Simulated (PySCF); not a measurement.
Bonds: B1-C2, C2-N3, C2-N7, N3-C4, N3-C5, C5-C6, C6-N7, N7-C8. B1 carries H17, H18, H19; C4 carries H9, H10, H11; C5 carries H12; C6 carries H13; C8 carries H14, H15, H16.

Geometry: PBE0-D3(BJ)/def2-SVP; GIAO shifts from PySCF 2.14.0 with density-fitted response routines, gas phase, non-relativistic, averaged over equivalent atoms.

At PBE0/pcSseg-1 (191 basis functions, 83 s wall time on 1 thread of an AMD EPYC, shared host):
```csv
atoms,δ (ppm)
B1,-44.1
C2,187.3
C5/C6,122.5
C4/C8,37.4
N3/N7,197.3
H12/H13,6.51
H9/H10/H11/H14/H15/H16,3.55
H17/H18/H19,1.37
```

Referencing at the same level of theory: BF3·OEt2 for ¹¹B (σ = 100.73 ppm); ¹³C (σ = 184.41 ppm) and ¹H (σ = 31.27 ppm) vs TMS; ¹⁵N (σ = 265.67 ppm) against NH3.

Task: What do these become at KT2/pcSseg-1?

Result: 
```
                 atoms  δ at KT2/pcSseg-1  change
                    B1              -45.2    -1.1
                    C2              171.9   -15.4
                 C5/C6              113.4    -9.1
                 C4/C8               37.9    +0.5
                 N3/N7              189.7    -7.6
               H12/H13               6.38   -0.13
H9/H10/H11/H14/H15/H16               3.56   +0.01
           H17/H18/H19               1.42   +0.05
```

Chemical shifts δ = σref − σ; ¹¹B (σref 99.90) vs BF3·OEt2; TMS for ¹³C (σref 183.22) and ¹H (σref 31.18); NH3 for ¹⁵N (σref 264.30), all at this level.

The largest change is at C2 (carbon bonded to B, 2 N). Cost: 191 basis functions, 110 s wall time on 1 thread of an AMD EPYC, shared host. The order of the carbon signals is the same at both levels.

A carbon bonded to boron is broadened by the quadrupolar boron nucleus and is often missing from a measured spectrum. Experimental scales use liquid or dissolved standards, which lie at an offset from isolated NH3 (liquid NH3: subtract about 20 ppm). Unscaled 15N shifts of sp2 nitrogen come out 20 to 40 ppm too high even then.
